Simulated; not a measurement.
Trial structure: ZnH2, start shape: bent 90.

```xyz
3

Zn     0.0000     0.0000    -0.7293
H      1.0939     0.0000     0.3646
H     -1.0939     0.0000     0.3646
```
Charge 0, spin multiplicity 1.

Q: Does this structure survive relaxation with frozen-core CCSD(T)/def2-TZVP, restricted, and what comes out?

A: After 8 energy evaluations the energy has fallen by 46.9 kcal/mol and the intended bonds are there, in a shape that is linear. The end point (D∞h): minimum.

Final distances Zn1–H2 1.542 Å, Zn1–H3 1.542 Å; angles at Zn1 180°.

Frozen core orbitals: 5, fewer than the noble-gas cores hold. Bonds are judged by distance (1.2 times the sum of covalent radii, 1.32 for bridging hydrogen, 1.5 where pieces are held stiffly; atoms across a flat four-ring of two O, N, S or halogen bridges, and doubly bridged s-block atoms, are not joined).
